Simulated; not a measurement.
Question: Name a neutral molecule of C, N, Si, Te and H with HOMO–LUMO gap (ωB97M-V/def2-TZVPP) between 9.05 and 9.35 eV and HOMO–LUMO gap (PBE/def2-TZVPP) between 3.65 and 3.95 eV (PBE0-D4/def2-TZVP geometry).

Answer: `N=C[Te][SiH3]` (9.30 eV, 3.74 eV). Other molecules can fit too; these were computed, each in one conformer that needn't be the lowest.

Wall-clock times of runs on this molecule (9 atoms): PBE0-D4/def2-TZVPP single point, 2 s; PBE0-D4/def2-TZVP relaxation, 52 s. They ran on 4 threads of Arm Neoverse V2. The hosts were shared with other jobs. The program was a development build.
